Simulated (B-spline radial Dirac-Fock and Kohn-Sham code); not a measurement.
Auger decay of the 4d3/2 hole in Pa⁷⁺

System: the Pa⁷⁺ ion, [Xe] 4f14 5d10 6s2 6p4.

Calculated with a B-spline atomic structure program, using independent-particle radiative and Coulomb Auger rates from relativistic LDA hole-state orbitals, with Dirac-Fock energies. Kinetic energies are configuration averages from the vacuum level; the two-hole energies are estimated from single-hole states.

```
transition  kinetic energy (eV)  width (meV)  share (%)
   N4-N6O2                10.90          674       12.7
   N4-N7O2                20.64          106        2.0
   N4-N6O3                    –          841       15.8
   N4-N7O3                    –         53.7        1.0
   N4-N6O4                164.8          828       15.6
   N4-N6O5                172.8          875       16.5
   N4-N7O4                174.6          889       16.7
   N4-N7O5                182.9         38.1        0.7
   N4-O1O4                223.6         79.3        1.5
   N4-N6P1                234.5          174        3.3
   N4-N6P2                257.1         93.2        1.8
   N4-N6P3                269.1          115        2.2
   N4-O2O4                290.7         53.9        1.0
   N4-O3O4                    –          114        2.1
   N4-O4O4                440.1         72.8        1.4
   N4-O4O5                447.7          144        2.7
```

A dash stands for an energy that rests on an unreliable hole state.

Coster-Kronig rates are the weakest part of this model and often come out 1.5 to 2.5 times too large. The listed channels hold 97 % of the non-radiative rate. Summed by principal shells, of 5.31 eV in all: NNO 81.0 %, NOO 10.4 %, NNP 7.7 %, NOP 0.9 %.
